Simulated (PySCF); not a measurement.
# At: excitation energy

At [Xe] 4f14 5d10 6s2 6p5 (2P) → At [Xe] 4f14 5d10 6s1 6p5 7s1 (4P), as a difference of total energies. Calculation: PySCF 2.14, in aug-cc-pVTZ-PP with ECP60MDF (6s5p4d2f, 55 functions); scalar relativity through the core potential. Correlated levels: valence: 5s2 5p6 5d10 frozen. The calculations carry no spin-orbit coupling.

```tsv
method	excitation energy (eV)
UHF	19.947
LDA	19.676
PBE	19.392
PBE0	19.763
r2SCAN	19.754
B3LYP	19.741
BP86	19.452
wB97X	20.336
LC-wPBE	20.291
MP2 (valence)	20.545
SCS-MP2 (valence)	20.761
```

How much does correlation contribute at MP2 (valence)?

20.545 − (19.947) = 0.598 eV, measured against UHF.

The upper state lies above the first ionisation limit, where it may autoionise and the basis confines it. A Rydberg-like electron needs more diffuse functions than a valence basis has.

The promoted electron is Rydberg-like, and one or two diffuse shells describe it only roughly, which tends to raise the upper state.
